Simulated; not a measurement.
AlCl$_{3}$H$_{5}$NSi, SMILES `[SiH3][NH2+][Al-]([Cl])([Cl])[Cl]`. Total charge 0; spin multiplicity 1.

```csv
atom,x (Å),y (Å),z (Å)
Si1,0.915,-1.290,-0.417
N2,-0.240,-0.330,0.592
Al3,-0.723,1.510,-0.024
Cl4,0.398,1.752,-1.802
Cl5,-0.080,2.670,1.623
Cl6,-2.812,1.316,-0.283
H7,1.081,-2.598,0.263
H8,2.187,-0.545,-0.438
H9,0.288,-1.464,-1.739
H10,-1.131,-0.816,0.687
H11,0.119,-0.205,1.537
```

(1) List the harmonic frequencies (cm⁻¹, unscaled) at PBE0-D4/def2-TZVP. (An estimate is asked.)

Answers

(1) The calculation gave: 20i, 96, 120, 124, 160, 172, 203, 229, 375, 462, 495, 553, 565, 690, 729, 733, 920, 940, 958, 1022, 1026, 1583, 2240, 2293, 2312, 3471, 3542.

Wall-clock time of a run on this molecule: PBE0-D4/def2-TZVP vibrational analysis, 5.1 min. It ran on 4 threads of Intel Xeon Platinum 8259CL. Shared host; development build.
